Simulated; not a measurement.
Reactions of C2H7AlBF, SMILES `[CH3][AlH][B](C)F`.

Computed with an electronic-structure code on PBE0-D4/def2-TZVP structures; ΔE is electronic, products minus reactants. CCSD(T)/CBS is the MP2 limit (def2-TZVPP, def2-QZVPP) plus CCSD(T) − MP2 in def2-TZVPP, frozen cores. This one scheme is used for every species. Functionals use def2-TZVPP. def2 core potentials past Kr. For Zr outer-core shells are correlated without core-valence functions, which leaves a few kJ/mol of doubt a bond. Each species was taken in one conformer, which may not be the lowest.

```tsv
reaction	CCSD(T)/CBS(def2) (kcal/mol)
`[CH3][AlH][B](C)F` + `BCN=C` → `C=NB(C)F` + `B[CH2][AlH][CH3]`	?
`[CH3][AlH][B](C)F` + `C[SiH](N)O` → `CN[SiH](C)O` + `C[B](F)[AlH2]`	19.7
`[CH3][AlH][B](C)F` + `F[SiH2][NH][AlH2]` → `CB(F)[SiH2]F` + `[CH3][AlH][NH][AlH2]`	-8.7
`[CH3][AlH][B](C)F` + `C[SiH2]N` → `[CH3][AlH][NH][SiH2]C` + `CBF`	-37.9
`[CH3][AlH][B](C)F` + `CCCOC` → `C[B](F)[AlH2]` + `CCCCOC`	10.2
`[CH3][AlH][B](C)F` + `CO[SiH2]S` → `[CH3][AlH][SiH2]S` + `COB(C)F`	-23.6
`[CH3][AlH][B](C)F` + `C=N` → `C=NB(C)F` + `[CH3][AlH2]`	?
`[CH3][AlH][B](C)F` + `[OH][Zr]([OH])([OH])[SH]` → `C[O][Zr]([OH])([OH])[SH]` + `C[B](F)[AlH2]`	?
`[CH3][AlH][B](C)F` + silanol → `CB(F)O[SiH3]` + `[CH3][AlH2]`	-45.6
`[CH3][AlH][B](C)F` + `C#CO` → `C#C[O][AlH][CH3]` + `CBF`	-50.3
```

(1) Fill in the missing values. (An estimate is asked.)

Largest T1 diagnostic: 0.017, for `[OH][Zr]([OH])([OH])[SH]`.

Results:

(1) Computed: `[CH3][AlH][B](C)F` + `BCN=C` → `C=NB(C)F` + `B[CH2][AlH][CH3]`: -53.8 kcal/mol; `[CH3][AlH][B](C)F` + `C=N` → `C=NB(C)F` + `[CH3][AlH2]`: -29.2 kcal/mol; `[CH3][AlH][B](C)F` + `[OH][Zr]([OH])([OH])[SH]` → `C[O][Zr]([OH])([OH])[SH]` + `C[B](F)[AlH2]`: +21.1 kcal/mol.

Wall times of runs on species here (5 to 18 atoms): PBE0-D4/def2-TZVPP single point (26 runs), 0.45 to 12 s each on 2 to 4 threads, plus one NVIDIA H100 GPU for one of the runs; PBE0-D4/def2-TZVP vibrational analysis (22 runs), 10 s to 3.7 min each on 2 to 4 threads, plus one NVIDIA H100 GPU for 2 of the runs. They ran on various AMD EPYC, Arm Neoverse and Intel Xeon processors (where recorded). Some hosts and some GPUs were shared with other jobs. The program was a development build.
